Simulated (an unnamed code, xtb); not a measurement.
## Relative energy of two isomers of C4H2Br2F2

Structure X: `FC(F)(Br)C#CCBr`, a singlet. Structure Y: `FC(F)(Br)C1=C(Br)C1`, a singlet. Both are isolated molecules in the gas phase, relaxed with B3LYP-D3(BJ)/def2-SVP; the shapes shown needn't be the lowest conformers.

X (Å):

```
atom    x (Å)    y (Å)    z (Å)
   C   1.0653   2.3426  -0.4349
   C   0.0897   1.2965  -0.1694
   C  -0.7128   0.4174   0.0519
   C  -1.6616  -0.6380   0.3158
  Br   2.8775   1.5517  -0.5335
  Br  -0.7829  -2.4048   0.4536
   F   1.0697   3.2737   0.5322
   F   0.8197   2.9662  -1.5982
   H  -2.1829  -0.4822   1.2697
   H  -2.4002  -0.7277  -0.4918
```

Y (Å):

```yaml
atoms:
  - { symbol: C, position_ang: [-0.3799, -1.0827, -0.3486] }
  - { symbol: C, position_ang: [0.5315, -0.8630, 0.7790] }
  - { symbol: C, position_ang: [1.1790, -1.3023, 1.8158] }
  - { symbol: C, position_ang: [1.2055, 0.1840, 1.6443] }
  - { symbol: Br, position_ang: [-2.1679, -0.3380, 0.1150] }
  - { symbol: Br, position_ang: [1.6576, -2.7179, 2.8928] }
  - { symbol: F, position_ang: [0.0389, -0.4622, -1.4620] }
  - { symbol: F, position_ang: [-0.5235, -2.3843, -0.6237] }
  - { symbol: H, position_ang: [0.5829, 0.8095, 2.3034] }
  - { symbol: H, position_ang: [2.1162, 0.6787, 1.2762] }
```

Quicker runs give these differences E(Y) − E(X): GFN2-xTB +15.6 kcal/mol; HF/STO-3G +16.4 kcal/mol (at GFN2-xTB geometries); r2SCAN-D4/def2-SVP +9.4 kcal/mol (at GFN2-xTB geometries).

**Question.** Estimate E(Y) − E(X) at the level CCSD(T)/def2-SVP + ΔMP2/def2-TZVPP.

**Answer.** Calculated at CCSD(T)/def2-SVP + ΔMP2/def2-TZVPP: E(Y) − E(X) = +15.2 kcal/mol, so structure X lies lower.

How the difference moves with the method:

| level | geometry | E(Y) − E(X) (kcal/mol) | departure from the last row (kcal/mol) | job, with rough time for the two |
| --- | --- | --- | --- | --- |
| GFN2-xTB | GFN2-xTB | +15.6 | +0.4 | optimisation |
| HF/STO-3G | GFN2-xTB | +16.4 | +1.3 | single point, 1.2 s |
| r2SCAN-D4/def2-SVP | GFN2-xTB | +9.4 | −5.8 | single point, 8.1 s |
| B3LYP-D3(BJ)/def2-SVP | B3LYP-D3(BJ)/def2-SVP | +12.9 | −2.3 | optimisation, 74 s |
| HF/def2-SVP | B3LYP-D3(BJ)/def2-SVP | +18.5 | +3.3 | part of the CCSD(T) run |
| MP2/def2-SVP | B3LYP-D3(BJ)/def2-SVP | +12.4 | −2.8 | part of the CCSD(T) run |
| CCSD(T)/def2-SVP | B3LYP-D3(BJ)/def2-SVP | +12.9 | −2.2 | single point |
| CCSD(T)/def2-SVP + ΔMP2/def2-TZVPP | B3LYP-D3(BJ)/def2-SVP | +15.2 |  | single point, 5.3 min |

As drawn, Y has 1 C–C, 1 C=C in place of 1 C≡C. Structure X has no ring, Y a 3-membered ring.

None of the levels shown reverses the order. The largest departure from CCSD(T)/def2-SVP + ΔMP2/def2-TZVPP is that of r2SCAN-D4/def2-SVP, 5.8 kcal/mol. The last row adds to CCSD(T) the change of the MP2 difference between the two basis sets, here +2.2 kcal/mol.

With thermal terms from frequencies at re-optimised GFN2-xTB minima (ideal gas, soft modes damped towards free rotors, one conformer each, 298.15 K, 1 atm): the zero-point term adds +0.5 kcal/mol; ΔH is +15.4 and ΔG +16.4 kcal/mol.

The correlated steps freeze 24 core orbitals; the filled d shell of Br is correlated, in a basis made for valence electrons. Run with the unnamed code, xtb 6.7.1; the last row on 4 threads of Arm Neoverse N1 on a shared host.
